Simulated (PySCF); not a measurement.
Ga(F)2(Cl)(NH3) (ClF₂GaH₃N), SMILES N.[F][Ga]([F])[Cl] (of its parts, which are bonded in the computed structure), neutral, multiplicity 1.

Coordinates come from a PBE0-D3(BJ)/def2-SVP optimisation. The structure was generated by enumeration; whether it is a known compound was not checked.

The numbers are results of PBE/def2-TZVP run with PySCF, not measurements.

Gas-phase values at a fixed geometry.

```
Item                                                                                                            Result
---------------------------------------------------------------------------------------------  -----------------------
total energy                                                                                       -2640.87831 hartree
point group                                                                                                         Cs
highest occupied level                                                                                        -7.43 eV
lowest empty level                                                                                            -1.60 eV
orbital gap                                                                                                    5.83 eV
dipole moment                                                                                                   6.24 D
quadrupole, principal values (traceless, Buckingham form, about the centre of nuclear charge)  -9.52, -8.96, 18.48 D·Å
mean static polarisability                                                                        47.1 bohr³ (6.98 Å³)
polarisability, principal values                                                                42.1, 44.3, 54.9 bohr³
```
